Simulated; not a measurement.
The numbers below are computed, except where a source is named.
Question: Isoelectronic series with 53 electrons, each ion in its NIST ground configuration. Code: a radial shooting solver on a logarithmic mesh with Libxc functionals. Model: Dirac Kohn-Sham, BLYP, spin-unpolarised, spherical densities, point nucleus; open shells fill j = l - 1/2 first. Total energies (hartree) and orbital eigenvalues (eV) (* marks an orbital that is empty in some or all of the ions):

| ion | configuration | E (hartree) | 5p3/2* | 5p1/2* | 5s1/2* | 4d5/2 |
|---|---|---|---|---|---|---|
| I | [Kr] 4d10 5s2 5p5 | -7119.70719 | -6.5581 | -7.5636 | -17.1995 | -49.2090 |
| Cs2+ | [Kr] 4d10 5s2 5p5 | -7789.9935 | -27.9455 | -29.7680 | -42.3509 | -89.7934 |
| La4+ | [Kr] 4d10 5s2 5p5 | -8495.1041 | -55.8466 | -58.7012 | -74.2195 | -139.7862 |
| Pr6+ | [Kr] 4d10 4f1 5s2 5p4 | -9235.1734 | -87.1736 | -91.1288 | -109.1871 | -190.8763 |
| Pm8+ | [Kr] 4d10 4f3 5s2 5p2 | -10011.6649 | -120.1750 | -125.2496 | -145.4945 | -239.6675 |
| Eu10+ | [Kr] 4d10 4f5 5s2 | -10825.4291 | -157.0401 | -163.4605 | -186.0019 | -293.5520 |
| Tb12+ | [Kr] 4d10 4f5 5s2 | -11677.1957 | -203.3787 | -211.8146 | -237.3594 | -368.5764 |
| Ho14+ | [Kr] 4d10 4f6 5s1 | -12566.4851 | -251.5509 | -262.1410 | -290.4463 | -442.3775 |
| Lu18+ | [Kr] 4d10 4f7 | -14462.9653 | -364.2565 | -380.4515 | -414.6525 | -617.3648 |
| Ta20+ | [Kr] 4d10 4f7 | -15470.8848 | -429.2699 | -449.1385 | -486.5340 | -720.1573 |
| Re22+ | [Kr] 4d10 4f7 | -16519.4985 | -499.0353 | -523.1428 | -563.7910 | -830.1565 |
| Ir24+ | [Kr] 4d10 4f7 | -17609.6808 | -573.5287 | -602.5023 | -646.4648 | -947.2926 |
| Au26+ | [Kr] 4d10 4f7 | -18742.3850 | -652.7368 | -687.2718 | -734.6138 | -1071.516 |
| Tl28+ | [Kr] 4d10 4f7 | -19918.6507 | -736.6540 | -777.5201 | -828.3113 | -1202.791 |
| Bi30+ | [Kr] 4d10 4f7 | -21139.6131 | -825.2802 | -873.3290 | -927.6438 | -1341.091 |
| At32+ | [Kr] 4d10 4f7 | -22406.5138 | -918.6202 | -974.7932 | -1032.711 | -1486.397 |
| Fr34+ | [Kr] 4d10 4f7 | -23720.7139 | -1016.682 | -1082.020 | -1143.627 | -1638.695 |

Estimate the row of Tm16+ ([Kr] 4d10 4f7).

Answer: E (hartree) -13494.9385; 5p3/2* -304.0341; 5p1/2* -317.0645; 5s1/2* -348.1270; 4d5/2 -521.8790.

Cost: 18 timed runs behind this took 0.18 to 0.22 s of wall time each (median 0.2 s), on one thread (processor not recorded).
